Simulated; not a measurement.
HfI4, singlet, at a GFN2-xTB geometry (such geometries of metal compounds can be far from the true shape) (core potentials on Hf, I), with bond 4-1 at 1.5 times its length.

The program was given this input:
Input:
```yaml
crystal:
  periodic: [false, false, false]
  atoms:
    - {symbol: Hf, position_ang: [-0.00000000, 0.00000000, -0.00000000]}
    - {symbol: I, position_ang: [2.15787916, -0.67548443, -1.60777706]}
    - {symbol: I, position_ang: [0.88007107, 0.43252268, 2.59539358]}
    - {symbol: I, position_ang: [-1.78321270, 3.46696241, -1.45604904]}
    - {symbol: I, position_ang: [-1.84914175, -2.06834653, -0.01691715]}
basis:
  gaussian:
    orbitals: def2-SVP
hamiltonian:
  xc: hf
scf: {lower_state_search: off}
magnetization: {spin_polarized: true}
```

The unrestricted run converged on a closed-shell solution (S² = 0). Its stability wasn't checked, so with the bond stretched a broken-symmetry state may lie lower.

What is the computed total energy of this closed-shell solution (HF/def2-SVP run with an electronic-structure code)?

-1234.2521 Eh

Estimate the number of basis functions that HF/def2-SVP returns for this input.

136
